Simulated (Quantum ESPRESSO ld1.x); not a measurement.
Species: Ac2+. Configuration: [Hg] 6p5.5 7s1.5 (fractional occupations, a model configuration).

All-electron calculation, non-relativistic Kohn-Sham, LDA (Slater exchange, VWN5 correlation), spin-polarised, spherical densities, point nucleus; open shells are filled with parallel spins first; relativity is left out, which matters for an element this heavy. Program: ld1.x of Quantum ESPRESSO 7.5.

Energy parts (eV):
| part | energy |
|---|---|
| total | -645330.53 |
| kinetic | 645143.92 |
| electron-nucleus | -1530130.83 |
| Hartree | 250599.15 |
| exchange-correlation | -10942.77 |

Orbitals (lengths in bohr, moments of r in powers of bohr; <r^-3> diverges for s and p1/2; r(max) is where P^2 peaks; r(90%) holds 90 % of the orbital's charge):
orbital	occ.	eigenvalue (eV)	r(90%)	<1/r>	<r^-3>	r(max)
1s up	1	-93708.6	0.0302	88.40	-	0.01129
1s down	1	-93708.6	0.0302	88.40	-	0.01129
2s up	1	-16142.9	0.109	20.93	-	0.06114
2s down	1	-16142.9	0.109	20.93	-	0.06114
2p up	3	-15602.5	0.0969	20.98	25350	0.04732
2p down	3	-15602.4	0.0969	20.98	25350	0.04732
3s up	1	-4025.54	0.259	8.209	-	0.1657
3s down	1	-4025.53	0.259	8.209	-	0.1657
3p up	3	-3762.51	0.251	8.175	5689	0.1553
3p down	3	-3762.50	0.251	8.175	5689	0.1553
3d up	5	-3269.65	0.226	8.123	1031	0.1212
3d down	5	-3269.63	0.226	8.123	1031	0.1212
4s up	1	-1000.62	0.545	3.686	-	0.3632
4s down	1	-1000.59	0.545	3.686	-	0.3632
4p up	3	-880.985	0.551	3.609	1438	0.3602
4p down	3	-880.959	0.551	3.609	1438	0.3602
4d up	5	-658.091	0.563	3.453	237.5	0.3483
4d down	5	-658.064	0.563	3.453	237.5	0.3483
4f up	7	-350.809	0.577	3.199	59.31	0.2980
4f down	7	-350.782	0.577	3.199	59.31	0.2980
5s up	1	-226.472	1.13	1.683	-	0.7571
5s down	1	-226.408	1.13	1.683	-	0.7571
5p up	3	-181.616	1.20	1.591	327.4	0.7839
5p down	3	-181.546	1.20	1.591	327.5	0.7839
5d up	5	-104.233	1.38	1.382	43.65	0.8545
5d down	5	-104.135	1.38	1.383	43.70	0.8544
6s up	1	-48.3990	2.50	0.7293	-	1.631
6s down	1	-48.0449	2.50	0.7299	-	1.630
6p up	3	-35.7081	2.82	0.6498	56.45	1.787
6p down	2.5	-35.3381	2.82	0.6503	56.56	1.786
6d up	0	-17.5163	3.94	0.4731	4.967	2.312
6d down	0	-17.1296	3.94	0.4731	4.965	2.310
7s up	1	-14.5082	5.49	0.3212	-	3.668
7s down	0.5	-14.1443	5.54	0.3195	-	3.674
7p up	0	-11.2488	6.29	0.2809	10.76	4.202
7p down	0	-10.9316	6.37	0.2777	10.45	4.228

The highest occupied level is 7s down at -14.144 eV. The configuration is held as typed, so some empty levels lie below it. Spin moment in Bohr magnetons: 1.

Timing: the calculation behind this took 1.5 s (wall time) on one thread (processor not recorded).
